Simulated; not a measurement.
MoCp2(C2H4) (C12H14Mo), relaxed as a triplet with UKS PBE-D4/def2-SVP, starting from the PBE-D4/def2-SVP geometry of the neutral singlet. Force threshold 0.03 eV/Å.

In the def2 sets Mo takes a core potential; there is no spin–orbit coupling. The relaxation made no stability test and no search for a lower SCF solution. At PBE-D4/def2-SVP a singlet of charge 0 lies 1.13 eV below the triplet, each at its own geometry.

Start:

Cartesian coordinates in Å:
```
Mo 0.009 0.013 -0.037
C -0.472 1.702 -1.444
C -0.002 2.288 -0.207
C -0.979 1.962 0.784
C -2.016 1.175 0.181
C -1.708 0.989 -1.199
H -0.004 1.837 -2.424
H 0.861 2.951 -0.077
H -0.938 2.264 1.836
H -2.898 0.776 0.692
H -2.337 0.485 -1.941
C 0.872 -2.135 -0.333
C 1.934 -1.310 0.169
C 2.168 -0.251 -0.756
C 1.248 -0.453 -1.855
C 0.423 -1.611 -1.584
H 0.467 -3.024 0.164
H 2.473 -1.462 1.109
H 2.957 0.508 -0.688
H 1.228 0.133 -2.779
H -0.314 -2.069 -2.254
C 0.092 -0.330 2.191
C -0.992 -1.116 1.640
H 0.995 -0.846 2.552
H -0.143 0.548 2.813
H -2.029 -0.813 1.849
H -0.894 -2.212 1.599
```

**Question.** Estimate the energy that the relaxation releases and the steps that it takes.

**Answer.** 1.25 eV, in 22 steps; 58 s on 2 threads of AMD EPYC 7R13 on a shared host and a share (18 GiB) of an NVIDIA H100 80GB HBM3. The force fell under the threshold at step 20, but the optimiser went on. No frequencies were taken in this run, so the end may be a saddle point.

**Question.** Does the start keep its bonding?

**Answer.** By distances, no bond broke or formed. The bond that changes most is Mo1–C2, from 2.25 to 2.66 Å (atoms count from 1). A close non-bonded pair moves further: H7–H20, from 2.13 to 3.77 Å.

**Question.** Predict the relaxed structure.

**Answer.** 
| atom | x (Å) | y (Å) | z (Å) |
| --- | --- | --- | --- |
| Mo1 | -0.036 | -0.093 | 0.178 |
| C2 | -0.013 | 2.272 | -1.041 |
| C3 | -0.104 | 2.289 | 0.399 |
| C4 | -1.354 | 1.695 | 0.766 |
| C5 | -1.961 | 1.192 | -0.429 |
| C6 | -1.143 | 1.601 | -1.546 |
| H7 | 0.827 | 2.661 | -1.632 |
| H8 | 0.599 | 2.776 | 1.086 |
| H9 | -1.774 | 1.642 | 1.778 |
| H10 | -2.934 | 0.688 | -0.489 |
| H11 | -1.346 | 1.375 | -2.600 |
| C12 | 1.185 | -2.056 | -0.025 |
| C13 | 2.120 | -0.993 | -0.229 |
| C14 | 1.832 | -0.394 | -1.507 |
| C15 | 0.703 | -1.044 | -2.055 |
| C16 | 0.269 | -2.054 | -1.123 |
| H17 | 1.160 | -2.738 | 0.834 |
| H18 | 2.953 | -0.732 | 0.436 |
| H19 | 2.374 | 0.447 | -1.955 |
| H20 | 0.211 | -0.797 | -3.004 |
| H21 | -0.567 | -2.750 | -1.263 |
| C22 | 0.136 | -0.412 | 2.295 |
| C23 | -1.046 | -1.107 | 1.778 |
| H24 | 1.001 | -1.016 | 2.627 |
| H25 | -0.010 | 0.478 | 2.936 |
| H26 | -2.048 | -0.719 | 2.043 |
| H27 | -1.035 | -2.213 | 1.741 |
Bond lengths: 12 × C–Mo 2.15 to 2.66 Å; 11 × C–C 1.41 to 1.47 Å; 14 × C–H 1.10 to 1.11 Å.
